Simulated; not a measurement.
Effect of the nuclear size on the protactinium ion Pa2+, [Rn] 5f2 6d1. All-electron calculation, Dirac Kohn-Sham, exchange-only LDA, spin-unpolarised, spherical densities, finite nucleus; open shells are shared between the two j in proportion to 2j + 1; Fermi nuclear charge, rms radius 5.6995 fm. Program: a radial shooting solver on a logarithmic mesh with Libxc functionals. The rms radius is varied about that value; shifts are against it.

| rms radius (fm) | total energy shift (eV) | density at nucleus (e/bohr^3) | 1s1/2 shift (meV) | 2s1/2 shift (meV) | 6s1/2 shift (meV) | 6p1/2 shift (meV) | 7s1/2 (empty) shift (meV) | 6d5/2 shift (meV) | 7p1/2 (empty) shift (meV) |
|---|---|---|---|---|---|---|---|---|---|
| 4.7819 | -96.7 | 6.277e+06 | -37600 | -6270 | -19.3 | -0.480 | -3.20 | 0.229 | -0.207 |
| 5.5171 | -19.8 | 5.801e+06 | -7710 | -1280 | -3.96 | -0.099 | -0.656 | 0.047 | -0.043 |
| 5.6995 | 0 | 5.698e+06 | 0.000 | 0.000 | 0.000 | 0.000 | 0.000 | 0.000 | 0.000 |
| 5.9389 | 26.5 | 5.57e+06 | 10300 | 1710 | 5.28 | 0.133 | 0.875 | -0.063 | 0.057 |
| 6.3948 | 78.2 | 5.347e+06 | 30400 | 5060 | 15.6 | 0.394 | 2.58 | -0.185 | 0.168 |

Slopes of the eigenvalues against <r^2> in GHz/fm^2, as finite differences over the two radii next to the reference (eigenvalue slopes, not the field-shift constants of lines): 1s1/2 901000, 2s1/2 150000, 6s1/2 463, 6p1/2 11.6, 7s1/2 (empty) 76.6, 6d5/2 -5.49, 7p1/2 (empty) 4.98.

Time and hardware: 5 timed runs behind this needed 0.17 to 0.2 s of wall time each (median 0.17 s), on one thread (processor not recorded).
